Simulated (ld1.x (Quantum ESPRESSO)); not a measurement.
Scattering properties, TM potential for Xe

Xe, norm-conserving Troullier–Martins (Kleinman–Bylander form), made with ld1.x (Quantum ESPRESSO) 7.5 (PBEsol, fully relativistic). Core [Kr], reference 4d10 5s2 5p4 (charge +2). Waves: 5p (bound): rc 1.90 bohr; 4d (bound): rc 0.75 bohr; 5s (bound): rc 1.75 bohr. Local part: the s channel. Core correction: Bessel-smoothed model core inside 0.45 bohr.

Open shells are filled in proportion to 2j + 1 (rel_dist='average').

The phase is arctan(r·u′/u) with u = r·R(r), unwrapped; energies in Ry, scanned from -8 to 5 Ry. A pole is an energy at which the radial function vanishes at the test radius. The pseudo phase is shifted by a multiple of π to meet the all-electron one at the reference energy, and phase errors are pseudo minus all-electron; the curves can meet again beyond the range given. Levels narrower than the energy grid can be missing from the lists of poles.

```
channel  radius (bohr)  reference energy (Ry)  poles, all-electron  poles, pseudo  unbroken range about the reference energy with phases within 0.05 rad  phase error 1 Ry above the reference energy (rad)
      s           2.05                  -2.89                -0.46          -0.54                                                              below 2.4                                             -0.002
   p1/2           2.05                  -2.04                 1.15           1.06                                                        the whole range                                             -0.002
   p3/2           2.05                  -1.92                 1.60           1.41                                                              below 4.2                                             -0.004
   d3/2           2.05                  -6.01          -5.91, 4.60          -5.90                                                             below -2.0                                             +0.005
   d5/2           2.05                  -5.86          -5.75, 4.71          -5.75                                                             below -1.9                                             +0.005
```

Phases in the s channel:

```
E (Ry)  all-electron  pseudo
 -8.00         1.328   1.327
 -7.52         1.311   1.310
 -7.04         1.291   1.289
 -6.56         1.265   1.262
 -6.08         1.230   1.228
 -5.60         1.182   1.179
 -5.12         1.110   1.106
 -4.64         0.990   0.986
 -4.16         0.760   0.754
 -3.68         0.250   0.245
 -3.20        -0.556  -0.557
 -2.72        -1.062  -1.062
 -2.24        -1.292  -1.294
 -1.76        -1.414  -1.416
 -1.28        -1.489  -1.493
 -0.80        -1.541  -1.547
 -0.32        -1.582  -1.589
  0.16        -1.615  -1.625
  0.64        -1.644  -1.657
  1.12        -1.672  -1.690
  1.60        -1.700  -1.725
  2.08        -1.729  -1.765
  2.56        -1.761  -1.815
  3.04        -1.799  -1.884
  3.52        -1.847  -1.992
  4.00        -1.911  -2.188
  4.48        -2.002  -2.618
  4.96        -2.147  -3.431
```

The calculation behind this took 1.7 s on one thread (processor not recorded).
